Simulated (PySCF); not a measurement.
# Spinor energies of Es⁵³⁺ (einsteinium, charge +53)

Start: [Kr] 4d10. Calculated with PySCF 2.14 in an even-tempered Gaussian basis (16 s from 8.3 bohr⁻², ratio 2.8; 14 p from 11 bohr⁻², ratio 2.8; 9 d from 11 bohr⁻², ratio 2.8; 3 f from 47 bohr⁻², ratio 3): generalised Hartree-Fock with the X2C-1e Hamiltonian and a Gaussian nucleus; one run each with spin-orbit coupling (SO) switched off, then screened by Boettger's factors.

```json
{"spinor shell": "1s1/2", "electrons": "2", "ε, spin-free (eV)": "-142025.1", "ε, screened SO (eV)": "-141898.8", "weight of nominal j (screened SO)": "1.000", "rms radius, screened SO (bohr)": "0.0136"}
{"spinor shell": "2s1/2", "electrons": "2", "ε, spin-free (eV)": "-29685.5", "ε, screened SO (eV)": "-29645.7", "weight of nominal j (screened SO)": "1.000", "rms radius, screened SO (bohr)": "0.0552"}
{"spinor shell": "2p1/2", "electrons": "2", "ε, spin-free (eV)": "-24574.4", "ε, screened SO (eV)": "-28729.3", "weight of nominal j (screened SO)": "1.000", "rms radius, screened SO (bohr)": "0.0459"}
{"spinor shell": "2p3/2", "electrons": "4", "ε, spin-free (eV)": "-24574.4", "ε, screened SO (eV)": "-23188.0", "weight of nominal j (screened SO)": "1.000", "rms radius, screened SO (bohr)": "0.0564"}
{"spinor shell": "3s1/2", "electrons": "2", "ε, spin-free (eV)": "-9710.7", "ε, screened SO (eV)": "-9697.9", "weight of nominal j (screened SO)": "1.000", "rms radius, screened SO (bohr)": "0.140"}
{"spinor shell": "3p1/2", "electrons": "2", "ε, spin-free (eV)": "-8289.0", "ε, screened SO (eV)": "-9284.1", "weight of nominal j (screened SO)": "1.000", "rms radius, screened SO (bohr)": "0.133"}
{"spinor shell": "3p3/2", "electrons": "4", "ε, spin-free (eV)": "-8289.0", "ε, screened SO (eV)": "-7944.0", "weight of nominal j (screened SO)": "1.000", "rms radius, screened SO (bohr)": "0.153"}
{"spinor shell": "3d3/2", "electrons": "4", "ε, spin-free (eV)": "-7169.6", "ε, screened SO (eV)": "-7322.3", "weight of nominal j (screened SO)": "1.000", "rms radius, screened SO (bohr)": "0.132"}
{"spinor shell": "4s1/2", "electrons": "2", "ε, spin-free (eV)": "-4286.5", "ε, screened SO (eV)": "-4282.2", "weight of nominal j (screened SO)": "1.000", "rms radius, screened SO (bohr)": "0.290"}
{"spinor shell": "4p1/2", "electrons": "2", "ε, spin-free (eV)": "-3770.4", "ε, screened SO (eV)": "-4092.7", "weight of nominal j (screened SO)": "1.000", "rms radius, screened SO (bohr)": "0.288"}
{"spinor shell": "4p3/2", "electrons": "4", "ε, spin-free (eV)": "-3770.4", "ε, screened SO (eV)": "-3656.9", "weight of nominal j (screened SO)": "1.000", "rms radius, screened SO (bohr)": "0.325"}
{"spinor shell": "4d3/2", "electrons": "4", "ε, spin-free (eV)": "-3330.2", "ε, screened SO (eV)": "-3379.2", "weight of nominal j (screened SO)": "1.000", "rms radius, screened SO (bohr)": "0.307"}
{"spinor shell": "4d5/2", "electrons": "6", "ε, spin-free (eV)": "-3330.2", "ε, screened SO (eV)": "-3295.3", "weight of nominal j (screened SO)": "1.000", "rms radius, screened SO (bohr)": "0.316"}
```

Question: Where does 3d5/2 lie, and what is the 3d spin-orbit splitting (screened SO)?

Answer: At -7061.3 eV, 260.94 eV above 3d3/2.

| quantity | spin-free | screened SO |
| --- | --- | --- |
| E (hartree) | -31786.74697 | -31929.87231 |
| M_J | 0 | 0 |
| ⟨J²⟩ | 0.000 | 0.000 |
| ⟨L²⟩ | 0.000 | 0.338 |
| ⟨S²⟩ | 0.000 | 0.338 |

Breit and QED terms are absent; they matter most for the inner s and p1/2 levels.

Densities and radii are taken from the X2C orbitals without a picture-change correction, which distorts them close to the nucleus.

Without spin-orbit coupling the j labels of p, d and f shells carry no meaning; the spin-free column gives the mean over the occupied spinors of each nl shell.
